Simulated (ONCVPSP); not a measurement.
# How hard is this fermium (Fm) ONCV potential?

ONCVPSP 4.0.1 input, shortened (lines: element, Z, core and valence counts, functional; n l f; lmax; l rc ep ncon nbas qcut; lloc lpopt rc5 dvloc0; l nproj debl; icmod fcfact rcfact), PBEsol, scalar-relativistic:

```
  Fm 100.00   13    5  -116133      upf
    1    0    2.00
    2    0    2.00
    2    1    6.00
    3    0    2.00
    3    1    6.00
    3    2   10.00
    4    0    2.00
    4    1    6.00
    4    2   10.00
    4    3   14.00
    5    0    2.00
    5    1    6.00
    5    2   10.00
    5    3   12.00
    6    0    2.00
    6    1    6.00
    7    0    1.50
    7    1    0.50
    3
    0    2.10    0.00    4    8    5.60
    1    3.15    0.00    5    9    5.50
    2    3.10    0.10    3    6    3.10
    3    1.20    0.00    5   10   14.10
    4    5    1.10    0.00
    0    2    2.70
    1    2    1.10
    2    2    3.00
    3    1    2.00
    0    0.00    0.00
```

In the d channel the program set the typed energies aside and used 0.050, 3.050 Ha.

Question: For each optimised wave give the share of its norm inside rc, the residual kinetic energy above qcut (Ha) and the cutoffs (Ha) for errors of 10, 1, 0.1 and 0.01 mHa per electron.

Answer:

```
         wave  norm inside rc  residual KE  10 mHa  1 mHa  0.1 mHa  0.01 mHa
           6s           0.968      9.7e-06     8.2   11.3     13.6      16.8
           7s           0.070      1.2e-05     4.9   10.6     13.5      17.1
           6p           0.986      2.0e-09     5.2    7.0      8.5       9.8
           7p           0.063      3.2e-09     3.0    4.9      6.4       7.6
d projector 1           0.100      2.2e-04     2.5    4.0      6.4      14.6
d projector 2           0.151      1.3e-01     6.1   17.5     25.7      48.1
           5f           0.655      6.2e-06    66.2   79.3     88.7      97.1
```

The occupied waves need 79 Ha and 89 Ha for 1 and 0.1 mHa. Note: ghosts flagged at negative energy: s at -173.9 eV, p at -24.7 eV; GHOST(+) flagged for d at 17.9 eV. A true bound ghost makes a file unfit for plane-wave use. 4 of 4 tests not solved or not reliable.

Run time: the ONCVPSP run behind this took 5.5 s of wall time on one thread (processor not recorded).
